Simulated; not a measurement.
`[OH][Zn][SeH]` + NH₃ → `[NH2][Zn][OH]` + H₂Se  (ligand exchange at a Zn–Se bond)

Calculated with an electronic-structure code (gas phase, PBE0-D4/def2-TZVP geometries, no zero-point term in ΔE). CCSD(T)/CBS adds triple-zeta CCSD(T) − MP2 to the extrapolated MP2 energy (def2 sets, frozen cores). This one scheme is used for every species. For Se outer-core shells are correlated without core-valence functions, which leaves a few kJ/mol of doubt a bond. Scalar relativity is left out up to krypton. One conformer a species, not always the lowest.

`[OH][Zn][SeH]`:

Cartesian coordinates in Å:
```
O -0.802 -0.377 1.705
Zn -0.301 0.112 0.073
Se 0.317 0.877 -1.975
H -0.951 -1.315 1.831
H 1.737 0.704 -1.635
```

NH₃:

Z-matrix (Å, degrees):
```
N
H 1 1.013
H 1 1.013 2 107.1
H 1 1.013 2 107.1 3 -114.5
```

`[NH2][Zn][OH]`:

Cartesian coordinates in Å:
```
N -0.524 -1.223 -0.551
Zn 0.037 0.419 -0.040
O 0.471 2.111 0.258
H -1.171 -1.686 0.073
H 0.201 -1.886 -0.790
H 0.987 2.266 1.050
```

H₂Se:

```xyz
3

Se    0.032   -0.373   -0.573
H    -1.048    0.306    0.150
H     1.016    0.067    0.422
```

```json
{"species": "`[OH][Zn][SeH]`", "CCSD(T)/CBS(def2) energy (Eh)": "-4255.52022"}
{"species": "NH₃", "CCSD(T)/CBS(def2) energy (Eh)": "-56.50880"}
{"species": "`[NH2][Zn][OH]`", "CCSD(T)/CBS(def2) energy (Eh)": "-1910.09198"}
{"species": "H₂Se", "CCSD(T)/CBS(def2) energy (Eh)": "-2401.89790"}
```

(1) Work out ΔE.

Largest T1 diagnostic among the species: 0.017.

## Answers

(1) ΔE = (-1910.09198) + (-2401.89790) − (-4255.52022) − (-56.50880) = 0.03914 Eh = +24.6 kcal/mol.

Leaving LDA and LC-ωPBE aside and taking each functional with its dispersion term where it has one, the values, not all of them listed here, spread over 3.7 kcal/mol, from BLYP-D4 to BHLYP-D4. LDA lies −1.7 kcal/mol from PBE without D4. From PBE to PBE0 (25 % exact exchange), in def2-TZVPP and without D4, ΔE moves by +1.8 kcal/mol.

Wall-clock times of runs on species here (3 to 6 atoms): BLYP-D4/def2-TZVPP single point (4 runs), 0.46 to 2.4 s each; LC-wPBE/def2-TZVPP single point (4 runs), 0.72 to 2.8 s each; PBE0-D4/def2-TZVPP single point (4 runs), 0.46 to 3.6 s each; BHLYP-D4/def2-TZVPP single point (4 runs), 0.55 to 3.9 s each; PBE0-D4/def2-TZVP relaxation (4 runs), 2.4 to 52 s each; PBE0-D4/def2-TZVP vibrational analysis (4 runs), 4.5 to 88 s each. They ran on 2 to 4 threads of AMD EPYC 7R13 or Arm Neoverse V1 (where recorded). Some hosts were shared with other jobs. The program was a development build.
